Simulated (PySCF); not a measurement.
B(Cl)(Et)(OH) (C2H6BClO), SMILES CCB(O)Cl. Atoms are numbered in the order given.

```xyz
11

B      0.2586     0.5167     0.1821
Cl    -1.0606    -0.3304     1.0436
C      0.6328     0.1423    -1.2917
C      0.4070    -1.3029    -1.7188
H      1.6752     0.4576    -1.4669
H      0.0240     0.8193    -1.9235
H     -0.6389    -1.6066    -1.5624
H      1.0343    -1.9973    -1.1382
H      0.6460    -1.4544    -2.7823
O      0.9003     1.5125     0.8222
H      0.5558     1.6786     1.7072
```

Coordinates come from a PBE0-D3(BJ)/def2-SVP optimisation. The structure was generated by enumeration, and PubChem lists no compound with its InChIKey, so it may never have been made. The values are those of a single conformer.

Method: ωB97X/def2-TZVP (PySCF).

ESP charges are fitted to the potential on shells at 1.4 to 2.0 van der Waals radii. Atomic charges (e):

```csv
atom,ESP fit,Löwdin,meta-Löwdin,IAO,Mulliken
B1,0.33,-1.08,0.35,0.40,0.26
Cl2,-0.22,0.51,-0.16,-0.16,-0.19
C3,0.14,-0.25,-0.32,-0.42,-0.28
C4,-0.44,-0.30,-0.32,-0.40,-0.33
H5,0.02,0.16,0.12,0.15,0.12
H6,0.02,0.17,0.13,0.16,0.12
H7,0.10,0.12,0.11,0.14,0.12
H8,0.12,0.12,0.11,0.13,0.12
H9,0.10,0.12,0.11,0.14,0.12
O10,-0.60,0.21,-0.49,-0.53,-0.40
H11,0.43,0.21,0.36,0.38,0.34
```

Problem. Give the Mayer and Wiberg (Löwdin basis) orders of the bonds. (The exact figures need the calculation; the answer reports its results.)

Solution. 
```
bond     Mayer  Wiberg
-------  -----  ------
B1–Cl2    1.22    2.02
B1–C3     1.04    1.26
C3–C4     0.95    1.27
C3–H5     0.96    0.80
C3–H6     0.93    0.79
C4–H7     0.98    0.90
C4–H8     0.98    0.90
C4–H9     0.98    0.91
B1–O10    1.41    2.06
O10–H11   0.86    0.93
```

Löwdin populations depend strongly on the basis set. In def2-TZVP they inflate the Wiberg orders between heavy atoms, so the values near 2 for B–Cl and B–O do not mean double bonds. The same dependence gives B, Cl and O Löwdin charges of the opposite sign to those of the other four schemes.
